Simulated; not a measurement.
`CBCC#CC` + `C[SiH2]N` → `CB[SiH2]N` + `CC#CCC`  (formal exchange of groups at a B–C bond)

Gas-phase electronic energies from the program, PBE0-D4/def2-TZVP geometries. CCSD(T)/CBS adds triple-zeta CCSD(T) − MP2 to the extrapolated MP2 energy (def2 sets, frozen cores). DFT in def2-TZVPP. B3LYP here is the variant with VWN-RPA as its local correlation; programs differ in this. One conformer a species, not always the lowest.

```tsv
level	ΔE (kJ/mol)	difference from CCSD(T)/CBS
PBE-D4	76.2	0.4
r2SCAN-D4	83.3	7.5
PBE0-D4	75.7	-0.1
B3LYP-D4	74.2	-1.6
ωB97X-V	71.6	-4.2
ωB97M-V	80.7	4.9
B2PLYP	75.8	0.0
PBE	73.8	-2.0
r2SCAN	82.6	6.8
PBE0	73.5	-2.3
B3LYP	70.4	-5.4
HF/def2-TZVPP	59.3	-16.5
MP2/def2-TZVPP	87.0	11.2
SCS-MP2/def2-TZVPP	78.0	2.2
CCSD/def2-TZVPP	71.2	-4.6
CCSD(T)/def2-TZVPP	75.0	-0.8
HF/def2-QZVPP	59.9	-15.9
MP2/def2-QZVPP	87.7	11.9
SCS-MP2/def2-QZVPP	78.6	2.8
HF/CBS(def2)	60.0	-15.8
MP2/CBS(def2)	87.8	12.0
CCSD/CBS(def2)	72.0	-3.8
CCSD(T)/CBS	75.8	0
```

Largest T1 diagnostic among the species: 0.011.

In def2-TZVPP, CCSD(T) changes the Hartree–Fock value by +15.7 kJ/mol (the triples alone add +3.8 kJ/mol) and MP2 changes it by +27.7 kJ/mol. The D4 term adds +3.8 kJ/mol with B3LYP and +2.1 kJ/mol with PBE0; it sums over pairs of atoms, weighted by their polarisabilities, and B3LYP, whose exchange is more repulsive, gets the larger term.

CCSD(T)/CBS has its own doubt, a few kJ/mol and more with outer-core shells, so smaller differences from it don't rank the levels.

Wall-clock times of runs on species here (10 to 15 atoms): PBE-D4/def2-TZVPP single point (4 runs), 2.1 to 3.6 s each; B3LYP-D4/def2-TZVPP single point (4 runs), 3.5 to 7 s each; MP2/def2-QZVPP single point (4 runs), 18 to 31 s each; CCSD(T)/def2-TZVPP single point (4 runs), 50 s to 9.4 min each. They ran on 2 to 4 threads of Arm Neoverse V2 or Intel Xeon Platinum 8488C (where recorded). Some hosts were shared, and the program was a development build.
